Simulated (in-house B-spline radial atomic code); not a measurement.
## Hs8+: [Rn] 5f13 10d1 (an excited or competing configuration)

Computed with an all-electron radial atomic-structure program (B-spline basis): Dirac-Hartree-Fock, average of configuration, Fermi nucleus of rms radius 5.96664 fm.

Effective charges: Z_r = [3n² - l(l+1)]/(2<r>) from the radius, Z_e = n√(-2ε) from the energy, and Slater's rules. Values are occupation-weighted means over j. An effective charge above Z reflects the relativistic contraction of the inner shells.

| shell | electrons | ε (eV) | <r> (bohr) | Z_r | Z_e | Slater |
| --- | --- | --- | --- | --- | --- | --- |
| 1s | 2 | -174610 | 0.01052 | 142.61 | 113.29 | 107.70 |
| 2s | 2 | -35181 | 0.04318 | 138.96 | 101.70 | 103.85 |
| 2p | 6 | -28246 | 0.04235 | 118.05 | 91.13 | 103.85 |
| 3s | 2 | -9522.5 | 0.1138 | 118.61 | 79.37 | 96.75 |
| 3p | 6 | -7611.1 | 0.1207 | 103.57 | 70.96 | 96.75 |
| 3d | 10 | -5925 | 0.1134 | 92.61 | 62.60 | 86.85 |
| 4s | 2 | -2804.8 | 0.2446 | 98.12 | 57.43 | 80.25 |
| 4p | 6 | -2167.3 | 0.2677 | 85.91 | 50.48 | 80.25 |
| 4d | 10 | -1541 | 0.2802 | 74.95 | 42.57 | 68.85 |
| 4f | 14 | -1006.5 | 0.268 | 67.17 | 34.40 | 57.45 |
| 5s | 2 | -812.23 | 0.4909 | 76.39 | 38.63 | 50.35 |
| 5p | 6 | -597.49 | 0.555 | 65.76 | 33.13 | 50.35 |
| 5d | 10 | -373.76 | 0.6373 | 54.13 | 26.21 | 36.85 |
| 6s | 2 | -242.41 | 1.008 | 53.57 | 25.33 | 19.20 |
| 5f | 13 | -180.9 | 0.7732 | 40.74 | 18.23 | 25.80 |
| 6p | 6 | -177.34 | 1.189 | 44.58 | 21.66 | 19.20 |
| 10d | 1 | -19.967 | 8.932 | 16.46 | 12.11 | 9.00 |

The least bound orbital is 10d5/2 at -19.86 eV, and it is also the most diffuse (<r> = 8.979 bohr). The part-filled 5f shell lies below the filled 6p shell in orbital energy.

Spin-orbit splittings of the orbital energies (j = l + 1/2 above j = l - 1/2 when positive): 2p 8838 eV, 3p 2135 eV, 3d 379.2 eV, 4p 605.1 eV, 4d 102 eV, 4f 29.16 eV, 5p 166.5 eV, 5d 24.77 eV, 5f 4.833 eV, 6p 38.02 eV, 10d 0.2568 eV.

For the 1s electron the small component carries 18.8 % of the norm, the zero-frequency Breit interaction raises the level by 914.9 eV, self-energy by 702.7 eV, and vacuum polarisation lowers it by 229.6 eV.

Timing: the calculation behind this needed 2 s of wall time on one thread (processor not recorded).
